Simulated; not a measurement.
`B[Se]CF` + `O[Si](O)(O)[O][AlH2]` → `FC[Se][AlH2]` + `BO[Si](O)(O)O`  (redistribution)

Calculated with an electronic-structure code (gas phase, PBE0-D4/def2-TZVP geometries, no zero-point term in ΔE). CBS: MP2 limit from def2 TZ/QZ plus the TZ coupled-cluster correction, frozen cores. DFT in def2-TZVPP. B3LYP here is the variant with VWN-RPA as its local correlation; programs differ in this. For Se outer-core shells are correlated without core-valence functions, which leaves a few kJ/mol of doubt a bond. Scalar relativity is left out up to krypton. One conformer a species, not always the lowest. Close contacts that the SMILES don't draw, and that count in the energies: Al···F 2.01 Å in `FC[Se][AlH2]`.

```csv
level,ΔE (kJ/mol)
B3LYP-D4,2.9
PBE,4.9
HF/def2-TZVPP,-3.5
HF/def2-QZVPP,-3.8
```

(1) What does CCSD(T)/CBS give? (Estimate.)

Largest T1 diagnostic among the species: 0.013.

Answers

(1) The calculation gave: -1.7 kJ/mol. The listed levels differ from it by 4.6, 6.6, -1.8, -2.1 kJ/mol.

From PBE to PBE0 (25 % exact exchange), in def2-TZVPP and without D4, ΔE moves by −4.2 kJ/mol. In def2-TZVPP, CCSD(T) changes the Hartree–Fock value by +4.5 kJ/mol (the triples alone add −0.4 kJ/mol) and MP2 changes it by +5.0 kJ/mol.

CCSD(T)/CBS has its own doubt, a few kJ/mol and more with outer-core shells, so smaller differences from it don't rank the levels.

Wall times of runs on species here (8 to 11 atoms): PBE0-D4/def2-TZVPP single point (4 runs), 2.5 to 7 s each; MP2/def2-QZVPP single point (4 runs), 15 to 64 s each; PBE0-D4/def2-TZVP relaxation (4 runs), 34 s to 3.8 min each; CCSD(T)/def2-TZVPP single point (4 runs), 84 s to 8.5 min each. They ran on 2 to 4 threads of AMD EPYC or Arm Neoverse V1. The hosts were shared, so the times are rough. The program was a development build.
